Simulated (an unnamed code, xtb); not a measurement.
CHBNSe+: 4 structures ranked

4 gas-phase structures of CHBNSe+, found in a search over its isomers (lower ones may exist). Each was relaxed with GFN2-xTB:

A. `C#[N+]B=[Se]`, a singlet
B. `B=C=[N+]=[Se]`, a singlet
C. `B=[N+]=C=[Se]`, a singlet
D. `[NH+]#CB=[Se]`, a singlet

Q: Estimate their order in r2SCAN-D4/def2-SVP energy at these geometries, lowest first.

A: Calculated order at r2SCAN-D4/def2-SVP: C (0.000), A (0.157), D (0.270), B (2.299) eV. CCSD(T)/def2-TZVPP after further relaxation puts A lowest instead.

Energies above the lowest of each column, in eV; the last columns are at B3LYP/6-31G* geometries and were run for some of them only (a dash: not run or not comparable):

```tsv
structure	GFN2-xTB	HF/STO-3G	r2SCAN-D4/def2-SVP	B3LYP/6-31G*	CCSD(T)/def2-TZVPP
C	0.000	0.000	0.000	0.000	0.142
A	0.540	0.410	0.157	0.169	0.000
D	0.793	0.679	0.270	0.361	0.093
B	1.354	3.310	2.299	–	–
```

CCSD(T)/def2-TZVPP puts A lowest of those it was run on; GFN2-xTB picks C, HF/STO-3G picks C, r2SCAN-D4/def2-SVP picks C, B3LYP/6-31G* picks C. CCSD(T)/def2-TZVPP orders those it was run on as A (0.000), D (0.093), C (0.142) eV. Frequencies (B3LYP/6-31G*) were run for A, C, D alone. Large T1 diagnostics make some coupled-cluster values less sure.

Over these structures GFN2-xTB departs from r2SCAN-D4/def2-SVP by 0.467 eV on average once a common shift is removed. The r2SCAN-D4/def2-SVP energy: about 3.1 s on a shared host (unnamed code, xtb 6.7.1 (Pople sets with spherical d functions)).

Hardware for the timed run behind this: one thread of AMD EPYC (Zen 3). The machine was shared, and the unnamed code was a development build.
